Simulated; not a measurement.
Computed with an electronic-structure code on PBE0-D4/def2-TZVP structures; ΔE is electronic, products minus reactants. CCSD(T)/CBS adds triple-zeta CCSD(T) − MP2 to the extrapolated MP2 energy (def2 sets, frozen cores). DFT in def2-TZVPP. B3LYP here is the variant with VWN-RPA as its local correlation; programs differ in this. For Se outer-core shells are correlated without core-valence functions, which leaves a few kJ/mol of doubt a bond. Scalar relativity is left out up to krypton. One conformer a species, not always the lowest.

Consider the redistribution: `C[SiH](N)[SeH]` + `[SiH3]NCS` → `C[SiH](S)[SeH]` + `NCN[SiH3]`.

| species | B3LYP-D4 energy (Eh) |
| --- | --- |
| `C[SiH](N)[SeH]` | -2788.31810 |
| `[SiH3]NCS` | -784.88006 |
| `C[SiH](S)[SeH]` | -3131.15902 |
| `NCN[SiH3]` | -442.03683 |

Problem. Work out ΔE.

Solution. ΔE = (-3131.15902) + (-442.03683) − (-2788.31810) − (-784.88006) = 0.00231 Eh = +0.06 eV. CCSD(T)/CBS gives +0.04 eV.

Largest T1 diagnostic among the species: 0.011.

Wall times of runs on species here (10 to 12 atoms): PBE0-D4/def2-TZVPP single point (4 runs), 2.4 to 4.2 s each; CCSD(T)/def2-TZVPP single point (4 runs), 71 s to 3 min each. They ran on 4 threads of Arm Neoverse V1 or Arm Neoverse V2. The hosts were shared, so the times are rough. The program was a development build.
